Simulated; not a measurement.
Consider the formal exchange of groups at a C–C bond: `CBC(C)C` + `CC#CC` → `CC#CCC` + `CBCC`.

Calculated with an electronic-structure code (gas phase, PBE0-D4/def2-TZVP geometries, no zero-point term in ΔE). CCSD(T)/CBS adds triple-zeta CCSD(T) − MP2 to the extrapolated MP2 energy (def2 sets, frozen cores). Functionals use def2-TZVPP. HSE06 is defined as in plane-wave codes. One conformer a species, not always the lowest.

`CBC(C)C`:

Cartesian coordinates in Å:
```
C -0.163 -0.792 -2.027
B 0.547 -0.784 -0.641
C 0.376 0.310 0.467
C -0.739 1.327 0.257
C 0.331 -0.290 1.875
H -0.434 -1.803 -2.346
H -1.030 -0.135 -2.122
H 0.583 -0.459 -2.765
H 1.354 -1.652 -0.418
H 1.344 0.843 0.388
H -0.666 1.817 -0.717
H -0.719 2.107 1.024
H -1.721 0.847 0.308
H 1.165 -0.973 2.048
H 0.365 0.492 2.640
H -0.594 -0.853 2.030
```

`CC#CC`:

Cartesian coordinates in Å:
```
C 1.138 -1.627 -0.518
C 0.334 -0.476 -0.152
C -0.333 0.477 0.152
C -1.138 1.627 0.518
H 1.431 -1.583 -1.571
H 2.051 -1.675 0.080
H 0.587 -2.558 -0.363
H -2.179 1.340 0.690
H -0.765 2.092 1.434
H -1.126 2.384 -0.270
```

`CC#CCC`:

```xyz
13

C    -1.002   -2.536    0.259
C    -0.460   -1.194    0.357
C    -0.010   -0.082    0.444
C     0.533    1.266    0.518
C     0.721    1.909   -0.853
H    -0.283   -3.278    0.616
H    -1.253   -2.784   -0.775
H    -1.912   -2.637    0.857
H    -0.131    1.886    1.130
H     1.492    1.237    1.047
H     1.405    1.320   -1.466
H    -0.231    1.976   -1.383
H     1.130    2.917   -0.751
```

`CBCC`:

Cartesian coordinates in Å:
```
C 0.066 0.933 1.479
B -0.205 1.081 -0.047
C -0.150 -0.081 -1.088
C 0.215 -1.479 -0.609
H -0.920 0.967 1.968
H 0.612 1.785 1.895
H 0.547 0.003 1.788
H -0.518 2.168 -0.463
H 0.539 0.251 -1.881
H -1.121 -0.088 -1.608
H 1.208 -1.497 -0.153
H 0.217 -2.205 -1.426
H -0.490 -1.838 0.145
```

**Question.** Is it downhill or uphill in electronic energy at CCSD(T)/CBS, and by how much? (Estimate.)

**Answer.** The program gave: Downhill: ΔE = -3.3 kJ/mol.

**Question.** What do these levels give: r2SCAN-D4, HSE06-D4, BHLYP-D4, ωB97X-V, HSE06, BHLYP, LC-ωPBE, HF/def2-TZVPP, MP2/def2-TZVPP, CCSD/def2-TZVPP, HF/def2-QZVPP, HF/CBS(def2)? (An estimate is asked.)

**Answer.** The program gave: r2SCAN-D4 -4.0, HSE06-D4 -4.3, BHLYP-D4 -4.9, ωB97X-V -4.0, HSE06 -5.8, BHLYP -7.1, LC-ωPBE -5.3, HF/def2-TZVPP -9.0, MP2/def2-TZVPP -3.0, CCSD/def2-TZVPP -4.0, HF/def2-QZVPP -9.1, HF/CBS(def2) -9.1 kJ/mol.

Largest T1 diagnostic among the species: 0.011.

In def2-TZVPP, CCSD(T) changes the Hartree–Fock value by +5.8 kJ/mol (the triples alone add +0.8 kJ/mol) and MP2 changes it by +6.0 kJ/mol. Leaving LDA and LC-ωPBE aside and taking each functional with its dispersion term where it has one, the values, not all of them listed here, spread over 2.9 kJ/mol, from B2PLYP to revPBE-D4. LDA lies +3.6 kJ/mol from PBE without D4.

Wall-clock times of runs on species here (10 to 16 atoms): revPBE-D4/def2-TZVPP single point (4 runs), 1.4 to 9 s each on 2 to 4 threads; PBE0-D4/def2-TZVPP single point (4 runs), 2.1 to 16 s each on 2 to 4 threads; HSE06-D4/def2-TZVPP single point (2 runs), 2.7 to 3.4 s each on 2 threads; wB97X-V/def2-TZVPP single point (4 runs), 5 to 28 s each on 2 to 4 threads; PBE0-D4/def2-TZVP relaxation (4 runs), 17 s to 2.2 min each on 2 to 4 threads, plus one NVIDIA H100 GPU for one of the runs; PBE0-D4/def2-TZVP vibrational analysis (4 runs), 92 s to 4.8 min each on 2 to 4 threads, plus one NVIDIA H100 GPU for one of the runs. The processor was Intel Xeon Platinum 8488C (where recorded). Some hosts and some GPUs were shared, and the program was a development build.
